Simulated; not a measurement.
Results of a calculation; reference values are marked as such.
Isoelectronic series with 1 electrons, each ion in its NIST ground configuration. Level of theory: scalar-relativistic Kohn-Sham, LDA (Slater exchange, Perdew-Wang correlation), spin-unpolarised, spherical densities, finite nucleus; Fermi nuclear charge, rms radius of each element as measured or else 0.836 A^(1/3) + 0.57 fm (a radial shooting solver on a logarithmic mesh with Libxc functionals). Total energies (hartree) and mean radii <r> (bohr):

ion,configuration,E (hartree),1s
Ce57+,1s1,-1758.7394,0.02430
Dy65+,1s1,-2314.0159,0.02090
W73+,1s1,-2964.2419,0.01818
Pb81+,1s1,-3721.3428,0.01591
Th89+,1s1,-4601.3754,0.01398
Cf97+,1s1,-5627.5034,0.01229
Sg105+,1s1,-6831.9325,0.01078

Timing: 7 timed runs behind this needed 0.01 s of wall time each, on one thread (processor not recorded).
